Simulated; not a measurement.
H₄BClS (SMILES BCl.S), singlet, geometry from GFN2-xTB; PBE/def2-QZVPPD run with an electronic-structure code.

Here is a job for the program.
Input:
```yaml
crystal:
  periodic: [false, false, false]
  atoms:
    - {symbol: B, position_ang: [0.98300036, -0.26439170, -0.09728052]}
    - {symbol: H, position_ang: [1.35523509, -1.27055321, 0.38734516]}
    - {symbol: H, position_ang: [1.77989466, 0.57109743, -0.32684344]}
    - {symbol: Cl, position_ang: [-0.21305586, -0.50522071, -1.42947709]}
    - {symbol: S, position_ang: [-0.15620160, 0.58829425, 1.42413358]}
    - {symbol: H, position_ang: [-0.76262845, 1.47410512, 0.63096791]}
    - {symbol: H, position_ang: [-1.16632799, -0.27664677, 1.30990615]}
basis:
  gaussian:
    orbitals: def2-QZVPPD.json
hamiltonian:
  xc: pbe
```
The basis file holds def2-QZVPPD in the JSON format of the Basis Set Exchange.

Q: What does the program print? Leave out banner, timings and long lists.

A: 
```
Functional definition: PBE
1187 factors; their error is unknown
mean field evaluation 1: about -24085.8667 eV, gradient 4.0e1 eV
mean field evaluation 2: about -24077.0010 eV, gradient 6.5e1 eV
mean field evaluation 4: about -24090.8574 eV, gradient 2.9e0 eV
mean field evaluation 8: about -24090.8738 eV, gradient 6.1e-2 eV
mean field evaluation 16: about -24090.8654 eV, gradient 4.7e-5 eV
mean field -24090.86538486 eV, -885.3229735187 hartree, gradient 4.7e-5 eV, S^2 0.000000; 0 other end points of the search recorded, 0 dependent functions left out
reference -24090.86544106 eV, -885.3229755838 hartree; 21, 21 occupied and 332, 332 virtual orbitals, 1187 factors
Total energy: -24090.86544106 eV, -885.3229755838 hartree
```
